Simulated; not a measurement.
Born–Oppenheimer molecular dynamics of AlH$_{9}$O$_{2}$W (13 atoms, charge 0, multiplicity 1). It starts at the highest image of a converged band. Of that band: The profile has 3 maxima (images 1, 3, 5) with wells between them (images 2, 4): this band takes more than one step, which may be the mechanism or a detour left from its start path. A vibrational analysis at the climbing image gives one clearly imaginary mode, 1219i cm⁻¹: a first-order saddle point.

Level of theory: RKS PBE-D4/def2-SVP.

| Quantity | Value |
| --- | --- |
| ensemble | NVE (velocity Verlet) |
| time step | 0.5 fs |
| steps asked | 200 |
| starting velocities drawn for | 300 K |
| seed | 6843 |

First frame:

```xyz
13
Properties=species:S:1:pos:R:3
W 0.234 0.129 0.482
H -0.905 1.012 1.608
H 2.146 -0.217 0.118
H -0.996 0.975 -0.315
H -1.384 -0.389 0.682
O 0.210 -1.679 -0.135
H 1.120 -2.014 -0.286
H 0.582 0.953 -0.957
O 1.240 1.054 1.929
Al 2.979 0.615 1.411
H 3.593 -0.507 2.373
H 3.778 1.859 0.814
H 0.026 1.258 2.014
```

(1) How far do the bonds stretch over the last three quarters of this one trajectory? (Pairs bonded in most of those frames.)

Results:

(1) 
```tsv
bond	mean (Å)	spread (Å)	shortest	longest
W1–H3	2.017	0.115	1.87	2.23
W1–H4	1.709	0.034	1.65	1.76
W1–H5	1.739	0.050	1.65	1.82
W1–O6	1.892	0.019	1.85	1.92
W1–H8	1.697	0.042	1.63	1.76
W1–O9	1.803	0.059	1.70	1.90
W1–Al10	2.853	0.102	2.70	2.99
H2–H13	0.776	0.019	0.75	0.82
H3–Al10	1.759	0.114	1.59	2.00
O6–H7	0.983	0.046	0.92	1.05
O9–Al10	1.946	0.093	1.81	2.08
Al10–H11	1.605	0.010	1.59	1.62
Al10–H12	1.593	0.020	1.56	1.62
```

Pairs bonded in part of these frames only: W1–H2 6 %, W1–H7 5 %, H3–Al10 83 %.

Mean temperature of the second half: 800 K. The conserved energy stayed within 0.31 meV per atom of its start (net change 0.088 meV per atom), so the integration is sound. The kinetic energy rose, since the run started high on the potential surface and went downhill. It ends in pieces (AlH7O2W + H2), so much of that is their flight and rotation, not heat. A run of 0.1 ps of so small a system gives no equilibrium averages. The orbitals stay closed-shell, which can raise the energy where a bond breaks towards radicals; this wasn't checked here.

Run time: 5.7 min on 4 threads of Arm Neoverse V1 (shared host), peak memory 0.17 GiB.
